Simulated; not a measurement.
Lv, configuration [Rn] 5f14 6d10 7s2 7p4 (a chosen configuration; the ground configuration is not known).

All-electron calculation, Dirac Kohn-Sham, LDA (Slater exchange, Perdew-Wang correlation), spin-unpolarised, spherical densities, finite nucleus; open shells fill j = l - 1/2 first; Fermi nuclear charge, rms radius 6.12 fm (estimated from 0.836 A^(1/3) + 0.57 fm). Program: a radial shooting solver on a logarithmic mesh with Libxc functionals.

Energy parts (eV):
| part | energy |
|---|---|
| total | -1420812.75 |
| kinetic | 2117778.67 |
| electron-nucleus | -4017953.77 |
| Hartree | 499261.04 |
| exchange-correlation | -19898.69 |

Orbitals (lengths in bohr, moments of r in powers of bohr; r(max) is where P^2 peaks; r(90%) holds 90 % of the orbital's charge):
orbital  occ.  eigenvalue (eV)    r(max)  r(90%)  small-component weight
1s1/2       2        -210828.3  0.004769  0.0176                2.25e-01
2s1/2       2        -43618.12   0.03225  0.0611                5.62e-02
2p1/2       2        -42702.58   0.02034  0.0509                5.73e-02
2p3/2       4        -29399.49   0.03315  0.0699                4.19e-02
3s1/2       2        -11791.16   0.09357   0.150                1.98e-02
3p1/2       2        -11301.95   0.08448   0.142                2.00e-02
3p3/2       4        -8065.273    0.1092   0.176                1.54e-02
3d3/2       4        -7256.632   0.08220   0.155                1.53e-02
3d5/2       6        -6730.276   0.08809   0.164                1.44e-02
4s1/2       2        -3433.538    0.2076   0.309                7.80e-03
4p1/2       2        -3184.541    0.2013   0.305                7.77e-03
4p3/2       4        -2251.065    0.2462   0.368                5.98e-03
4d3/2       4        -1854.629    0.2321   0.364                5.75e-03
4d5/2       6        -1710.227    0.2433   0.380                5.40e-03
4f5/2       6        -1191.106    0.1976   0.360                5.05e-03
4f7/2       8        -1148.104    0.2023   0.367                4.90e-03
5s1/2       2        -928.1423    0.4115   0.594                3.03e-03
5p1/2       2        -813.0835    0.4132   0.605                2.93e-03
5p3/2       4        -537.5427    0.4963   0.728                2.20e-03
5d3/2       4        -367.7621    0.5098   0.776                1.95e-03
5d5/2       6        -329.8602    0.5323   0.812                1.81e-03
5f5/2       6        -127.0895    0.5621   0.948                1.38e-03
5f7/2       8        -118.5440    0.5739   0.970                1.33e-03
6s1/2       2        -187.5316    0.8032    1.18                9.59e-04
6p1/2       2        -143.4738    0.8353    1.26                8.65e-04
6p3/2       4         -80.4951     1.023    1.57                5.75e-04
6d3/2       4         -28.1666     1.182    2.00                3.78e-04
6d5/2       6         -22.5796     1.250    2.15                3.30e-04
7s1/2       2         -20.2850     1.753    2.85                1.80e-04
7p1/2       2          -9.9603     1.993    3.50                1.22e-04
7p3/2       2          -3.8074     2.753    5.20                5.36e-05

The highest occupied level is 7p3/2 at -3.807 eV. The electron density at the nucleus is 5.027e+07 e/bohr^3.

Cost: the run behind this needed 0.24 s on one thread (processor not recorded).
